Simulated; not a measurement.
The numbers below are computed, except where a source is named.
Species: V3+. Configuration: [Ar] 3d1 4f1 (not the ground configuration). Level of theory: scalar-relativistic Kohn-Sham, BLYP, spin-unpolarised, spherical densities, finite nucleus; Fermi nuclear charge, rms radius 3.6002 fm (a radial shooting solver on a logarithmic mesh with Libxc functionals).

Unscreened Slater integrals over Kohn-Sham orbitals (eV). Empty in this configuration: 4s.

integral     value
F0(4f,4f)   5.8081
F2(4f,4f)   3.1407
F4(4f,4f)   2.0697
F6(4f,4f)   1.5217
F0(4f,3d)   7.3583
F2(4f,3d)   1.1190
F4(4f,3d)  0.42316
G1(4f,3d)  0.55047
G3(4f,3d)  0.31619
G5(4f,3d)  0.21673
F0(4f,3p)   7.3779
F2(4f,3p)  0.92135
G2(4f,3p)  0.22606
G4(4f,3p)  0.14612
F0(4f,3s)   7.3827
G3(4f,3s)  0.13730
F0(4f,4s)   6.9971
G3(4f,4s)   1.8273
F0(3d,3d)   22.841
F2(3d,3d)   10.940
F4(3d,3d)   6.8848
F0(3d,3p)   23.935
F2(3d,3p)   11.600
G1(3d,3p)   14.338
G3(3d,3p)   8.7961
F0(3d,3s)   24.475
G2(3d,3s)   11.032
F0(3d,4s)   12.767
G2(3d,4s)   1.5904
F0(3p,3p)   25.317
F2(3p,3p)   12.768
F0(3p,3s)   25.902
G1(3p,3s)   17.246
F0(3p,4s)   12.979
G1(3p,4s)   1.0965
F0(3s,3s)   26.543
F0(3s,4s)   13.058
G0(3s,4s)  0.79275
F0(4s,4s)   10.311

Derived for the open shells (J is the average intra-shell exchange parameter used in DFT+U). 3d: Racah B = F2/49 - 5 F4/441 = 0.1452 eV, C = 35 F4/441 = 0.5464 eV, C/B = 3.76, F4/F2 = 0.629, J = (F2 + F4)/14 = 1.273 eV. 4f: F4/F2 = 0.659, F6/F2 = 0.485, J = (286 F2 + 195 F4 + 250 F6)/6435 = 0.2614 eV.

Run time: the run behind this took 0.11 s on one thread (processor not recorded).
